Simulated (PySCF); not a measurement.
## Hs⁹⁶⁺ (hassium, charge +96): Hartree-Fock from Schrödinger to Dirac-Coulomb

Occupied: 1s1/2, 2s1/2, 2p1/2, 2p3/2, 3s1/2. Hartree-Fock calculated with PySCF 2.14 in an uncontracted even-tempered set (18 s from 21 bohr⁻², ratio 2.3; 17 p from 25 bohr⁻², ratio 2.3), Gaussian nucleus throughout. NR is non-relativistic, sf-X2C the spin-free one-electron X2C Hamiltonian, X2C adds the bare one-electron spin-orbit term, X2C-SNSO screens it by Boettger's factors, DC is four-component Dirac-Coulomb, and the Gaunt term is added at first order (total energies over the DC spinors, levels after relaxing the spinors in that mean field). QED terms are absent. Levels marked empty are virtual spinors of this ion; the basis has s and p functions only, so 3d, which can lie below the n = 4 levels, is absent.

| Hamiltonian | E (hartree) | E − E(DC) (hartree) | CPU seconds |
| --- | --- | --- | --- |
| NR | -23501.3141 | 4686.3137 | 0.63 |
| sf-X2C | -27946.3684 | 241.2594 | 0.51 |
| X2C | -28167.8008 | 19.8270 | 0.47 |
| X2C-SNSO | -28157.7167 | 29.9111 | 0.47 |
| DC | -28187.6278 | 0.0000 | 34 |
| DC+Gaunt | -28132.5581 | 55.0696 | 63 |

```json
{"level (eV)": "1s1/2", "NR": "-151175.9", "sf-X2C": "-185273.7", "X2C": "-185089.7", "X2C-SNSO": "-185098.1", "DC": "-185484.8", "DC+Gaunt": "-184595.9"}
{"level (eV)": "2s1/2", "NR": "-35108.9", "sf-X2C": "-45397.7", "X2C": "-45350.3", "X2C-SNSO": "-45352.4", "DC": "-45427.0", "DC+Gaunt": "-45311.0"}
{"level (eV)": "2p1/2", "NR": "-34515.4", "sf-X2C": "-37484.5", "X2C": "-44630.5", "X2C-SNSO": "-44427.1", "DC": "-44516.1", "DC+Gaunt": "-44320.8"}
{"level (eV)": "2p3/2", "NR": "-34515.4", "sf-X2C": "-37484.5", "X2C": "-35375.9", "X2C-SNSO": "-35410.8", "DC": "-35448.5", "DC+Gaunt": "-35345.2"}
{"level (eV)": "3s1/2", "NR": "-14977.1", "sf-X2C": "-18245.9", "X2C": "-18237.1", "X2C-SNSO": "-18237.5", "DC": "-18255.8", "DC+Gaunt": "-18224.1"}
{"level (eV)": "3p1/2 (empty)", "NR": "-14623.1", "sf-X2C": "-15847.4", "X2C": "-17789.7", "X2C-SNSO": "-17736.4", "DC": "-17760.3", "DC+Gaunt": "-17710.6"}
{"level (eV)": "3p3/2 (empty)", "NR": "-14623.1", "sf-X2C": "-15847.4", "X2C": "-15246.9", "X2C-SNSO": "-15257.0", "DC": "-15265.7", "DC+Gaunt": "-15238.4"}
{"level (eV)": "4s1/2 (empty)", "NR": "-8185.6", "sf-X2C": "-9560.2", "X2C": "-9556.8", "X2C-SNSO": "-9556.9", "DC": "-9563.9", "DC+Gaunt": "-9552.0"}
```

| interval (eV) | sf-X2C | X2C | X2C-SNSO | DC | DC+Gaunt |
| --- | --- | --- | --- | --- | --- |
| 2p3/2 − 2p1/2 | 0 | 9255 | 9016 | 9068 | 8976 |
| 3p3/2 − 3p1/2 | 7.115e-11 | 2543 | 2479 | 2495 | 2472 |

Weight of the small component: 1s1/2 0.188, 2s1/2 0.0467, 2p1/2 0.0469, 2p3/2 0.0369, 3s1/2 0.0184, 3p1/2 0.0182, 3p3/2 0.0155, 4s1/2 0.00951.

Koopmans' value for the highest occupied level at DC+Gaunt: 18224.1 eV, against an ionisation energy of 18200 ± 400 eV (theoretical estimate listed by NIST; NIST Atomic Spectra Database, ionization energies); the former lacks relaxation, correlation, QED and recoil.

The whole ladder took 110 s of wall time on 1 thread of Intel(R) Xeon(R) Platinum 8259CL CPU @ 2.50GHz (shared host), launched as `OMP_NUM_THREADS=1 python relrun2.py TASK.json OUT` (a driver that calls PySCF for each Hamiltonian).
